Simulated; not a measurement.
These are the eigenvalues of the occupied orbitals of an atom or ion with whole-number occupations (Ry). Calculated with a radial shooting solver on a logarithmic mesh with Libxc functionals: Dirac Kohn-Sham, PBE, spin-unpolarised, spherical densities, finite nucleus; Fermi nuclear charge, rms radius of each element as measured or else 0.836 A^(1/3) + 0.57 fm.

orbital  eigenvalue
1s1/2     -12137.32
2s1/2     -2402.815
2p1/2     -2334.400
2p3/2     -1748.565
3s1/2     -634.2047
3p1/2     -601.4666
3p3/2     -461.6257
3d3/2     -410.3061
3d5/2     -384.8126
4s1/2     -175.9727
4p1/2     -160.3057
4p3/2     -121.3693
4d3/2     -96.84037
4d5/2     -90.20321
4f5/2     -57.91067
4f7/2     -56.00622
5s1/2     -43.76354
5p1/2     -37.01527
5p3/2     -26.40628
5d3/2     -16.55799
5d5/2     -15.01654
6s1/2      -8.11727
6p1/2      -5.92378
6p3/2      -4.05404
5f5/2      -3.81604
5f7/2      -3.54348
7s1/2      -1.69037
6d3/2      -1.68994
7p1/2      -1.22235

Which element is it, and in what charge state? The configuration may be excited. Open shells, if any, fill j = l - 1/2 first.

Answer. Z = 106, seaborgium, charge +2: Sg2+ in [Rn] 5f14 6d2 7s1 7p1. The list shows which subshells hold electrons but not how many an open one holds; the 1s level, -6068.7 hartree, gives Z - s = 110.2 by -(Z - s)^2/2, which with screening and relativity narrows Z to a few neighbours, and the depths of the outer levels then fix element, charge and occupations together.

Cost: the run behind this took 0.22 s of wall time on one thread (processor not recorded).
